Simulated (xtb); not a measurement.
Species: C$_{3}$H$_{4}$O, SMILES `C=C[C]O` (charge 0, multiplicity 1).

Give a relaxed geometry from GFN2-xTB run with xtb.

This is not unique; one that fits is the end point of this relaxation (other conformers can exist; outside a Z-matrix the atoms follow the SMILES, hydrogens last).
Cartesian coordinates (Å) in one orientation:
```xyz
8

C     -1.418    -0.055    -0.082
C     -0.113     0.189    -0.013
C      0.855    -0.907     0.041
O      2.082    -0.542     0.126
H     -1.776    -1.071    -0.100
H     -2.156     0.730    -0.122
H      0.260     1.222     0.005
H      2.265     0.434     0.146
```
